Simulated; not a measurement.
Coupled-cluster diagnostics for the cluster Ge₃ (the lowest singlet isomer of a short search).

Geometry of the singlet (PBE-D4/def2-TZVP):

```xyz
3

Ge   -0.089    1.116   -1.210
Ge   -0.424   -0.157    1.586
Ge    0.513   -0.959   -0.375
```

Correlated methods freeze 27 core orbitals; core or outer-core shells of Ge are correlated, in sets that lack core-valence functions. At PBE0-D4/def2-TZVP a triplet of charge 0 lies 0.12 eV below the restricted singlet, each at its own geometry. The structure comes from a short search, and lower isomers may exist.

Q: Estimate the CCSD(T) correlation energy, the shares of MP2 and (T), T1 and the reference's ⟨S²⟩ for: charge 0, singlet, own geometry in def2-TZVPP; charge 1, doublet, vertical in def2-TZVPP; and the rough time on 2 threads of Intel Xeon Platinum 8488C on a shared host.

A: 
```
                          state       basis  correlation (eV)  MP2 share (%)  (T) share (%)     T1  ⟨S²⟩ (pure)  wall time                            remarks
charge 0, singlet, own geometry  def2-TZVPP           -19.846           96.0            5.9  0.022  0.00 (0.00)       36 s  large T1, restricted SCF unstable
    charge 1, doublet, vertical  def2-TZVPP           -18.485           92.1            5.7  0.077  1.52 (0.75)    3.8 min        large T1, spin-contaminated
```
Customary marks for T1 are 0.02 (closed shells), 0.045 (open shells) and about 0.05 (3d metals). T1 exceeds 0.02 in 2 of 2 rows and 0.045 in 1; the higher it lies, the less the single-reference result can be trusted.
